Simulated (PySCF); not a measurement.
Here is a job for PySCF.
```python
from pyscf import gto, scf, dft

mol = gto.Mole()
mol.atom = '''
    C     1.977736    0.377320    0.065767
    O     1.177883   -0.604949   -0.517433
    C    -0.195462   -0.214792   -0.665832
    C    -1.029956    0.046890    0.642368
    O    -2.293632    0.244987    0.406115
    H     1.893106    1.333914   -0.472780
    H     1.719518    0.553920    1.116502
    H     3.010689    0.022326    0.005997
    H    -0.662249   -1.044708   -1.200936
    H    -0.248754    0.683221   -1.301808
    H    -0.793921   -0.852562    1.318700
    H    -0.506309    0.927078    1.171055
'''
mol.basis = 'def2-sv(p)'
mol.charge = -1
mol.spin = 0
mol.verbose = 4
mol.build()

mf = dft.RKS(mol)
mf.xc = 'camb3lyp'
mf = mf.density_fit(auxbasis='def2-universal-jkfit')
mf.kernel()
mf.analyze()
```

Problem. What does this run give for the HOMO-LUMO gap, number of basis functions, HOMO energy, nuclear repulsion energy, total energy?

Solution. 
The HOMO-LUMO gap is 6.89 eV. The number of basis functions is 84, the HOMO energy comes out as -0.12 eV and the nuclear repulsion energy is 181.2758 Eh. The total energy comes out as -268.5804 Eh. def2-SV(P) has no diffuse functions, which an anion needs: the LUMO is unbound and its energy, and so the gap, is set by the basis, and the HOMO energy is not converged with basis either.

Problem. Roughly what does it cost on one core?

Solution. around 15 core-seconds (rough).
